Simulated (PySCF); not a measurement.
Vertical excitations of a molecule C6H6O from PySCF with TDDFT-B3LYP/def2-SVPD, as energy in eV (oscillator strength): 5.71 (0.054), 5.95 (0.044), 6.02 (0.064), 6.32 (0.005), 6.43 (0.006), 6.55 (0.020), 6.65 (0.001), 6.70 (0.005), 6.80 (0.001), 7.09 (0.027). Lowest triplet (TDA): 3.90 eV. The structure is a stationary point at B3LYP-D3(BJ)/def2-SVP. One conformer was computed; it need not be the lowest.

Q: Identify the compound among the candidates.
A) C#C[C@@H]1OCC1=C
B) CC#C[C@@H]1C=CO1
C) C#C[C@@H]1C=C(C)O1
D) C#CCC1=COC1

A: D, C#CCC1=COC1
